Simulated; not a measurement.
One start relaxed at several levels (unnamed code in def2-TZVP with def2 ECPs; PBE unrestricted, r2SCAN unrestricted, B3LYP (VWN5) unrestricted, PBE0 unrestricted): InI3, multiplicity 1.

```xyz
4

In    -0.0058     0.0005    -0.0056
I      2.5594    -0.4318    -0.7905
I     -0.9523    -1.2048     2.2492
I     -1.6013     1.6361    -1.4532
```
Charge 0, spin multiplicity 1.

Bonds are judged by distance (1.2 times the sum of covalent radii, 1.32 for bridging hydrogen, 1.5 where pieces are held stiffly; atoms across a flat four-ring of two O, N, S or halogen bridges, and doubly bridged s-block atoms, are not joined).

```csv
level,first stationary point,lowering from it (kcal/mol),final structure,point group,I–In bonds (Å),lowest mode (cm⁻¹),"rough cost (core-s, shared machine)"
PBE,minimum,0.0,"same bonds, trigonal planar",D3h,2.669,44,300
r2SCAN,minimum,0.0,"same bonds, trigonal planar",D3h,2.645,46,400
B3LYP (VWN5),minimum,0.0,"same bonds, trigonal planar",D3h,2.674,46,700
PBE0,minimum,0.0,"same bonds, trigonal planar",D3h,2.641,46,700
```

No other multiplicity that converged ends lower. At the end point <S²> = 0.00. Spin–orbit coupling is left out, which matters for heavy atoms.
